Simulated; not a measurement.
Isolated molecules relaxed with PBE0-D4/def2-TZVP; ΔE leaves out vibrations. CCSD(T)/CBS is the MP2 limit (def2-TZVPP, def2-QZVPP) plus CCSD(T) − MP2 in def2-TZVPP, frozen cores. This one scheme is used for every species. Functionals use def2-TZVPP. Scalar relativity is left out up to krypton. Each species was taken in one conformer, which may not be the lowest. Close contacts that the SMILES don't draw, and that count in the energies: F···Al 2.06 Å in `[CH3][AlH][SiH2]CF`.

Consider the formal exchange of groups at the Si–Zn bond: `FC[SiH2][ZnH]` + `[CH3][AlH2]` → `[CH3][AlH][SiH2]CF` + `[ZnH2]`.

`FC[SiH2][ZnH]`:

Cartesian coordinates in Å:
```
F 0.972 -1.663 0.503
C 0.081 -1.260 -0.494
Si -0.051 0.644 -0.524
Zn -0.177 1.482 1.703
H -0.891 -1.717 -0.280
H 0.441 -1.664 -1.445
H -1.248 0.961 -1.360
H 1.131 1.183 -1.260
H -0.258 2.032 3.156
```

`[CH3][AlH2]`:

Cartesian coordinates in Å:
```
C -0.546 -0.250 -0.664
Al 0.625 0.280 0.804
H -1.556 0.157 -0.563
H -0.145 0.134 -1.610
H -0.618 -1.335 -0.771
H 0.388 1.650 1.575
H 1.853 -0.636 1.229
```

`[CH3][AlH][SiH2]CF`:

Cartesian coordinates in Å:
```
C 0.611 0.875 -2.069
Al -0.727 0.120 -0.863
Si -0.068 -1.535 0.838
C -0.070 0.074 1.901
F -0.428 1.118 0.916
H 0.389 1.920 -2.306
H 1.624 0.829 -1.660
H 0.621 0.328 -3.019
H -2.285 0.330 -1.107
H -1.008 -2.497 1.479
H 1.299 -2.125 0.926
H -0.843 0.155 2.663
H 0.886 0.408 2.300
```

`[ZnH2]`:

Z-matrix (Å, degrees):
```
Zn
H 1 1.544
H 1 1.544 2 180.0
```

CCSD(T)/CBS gives -1.2 kcal/mol.

Task: Another level gave -0.1 kcal/mol. Which?
A. HF/def2-TZVPP
B. BHLYP/def2-TZVPP
C. BHLYP-D4/def2-TZVPP
D. r2SCANh-D4/def2-TZVPP

Result: C. BHLYP-D4 -0.1, HF/def2-TZVPP 3.3, r2SCANh-D4 -2.3, BHLYP 1.2 kcal/mol.

Largest T1 diagnostic among the species: 0.016.

From r2SCAN to r2SCAN0 (25 % exact exchange), in def2-TZVPP and without D4, ΔE moves by +1.0 kcal/mol. The D4 term adds −1.5 kcal/mol with B3LYP and −0.9 kcal/mol with PBE0; it sums over pairs of atoms, weighted by their polarisabilities, and B3LYP, whose exchange is more repulsive, gets the larger term. In def2-TZVPP, CCSD(T) changes the Hartree–Fock value by −5.4 kcal/mol (the triples alone add −1.0 kcal/mol) and MP2 changes it by −4.6 kcal/mol.

B3LYP here is the variant with VWN-RPA as its local correlation; programs differ in this.

CCSD(T)/CBS has its own doubt, a few kJ/mol, so smaller differences from it don't rank the levels.

Wall-clock times of runs on species here (3 to 13 atoms): PBE0-D4/def2-TZVPP single point (4 runs), 0.75 to 4.1 s each on 2 to 4 threads; BHLYP-D4/def2-TZVPP single point (4 runs), 0.75 to 4 s each on 2 to 4 threads; PBE0-D4/def2-TZVP relaxation (4 runs), 3.4 to 56 s each on 2 to 4 threads; MP2/def2-QZVPP single point, 31 s on 4 threads; CCSD(T)/def2-TZVPP single point (2 runs), 6 s to 4.1 min each on 2 to 4 threads; CCSD(T)/def2-QZVPP single point, 6.2 min on 2 threads. The processor was Arm Neoverse V2 (where recorded). Some hosts were shared with other jobs. The program was a development build.
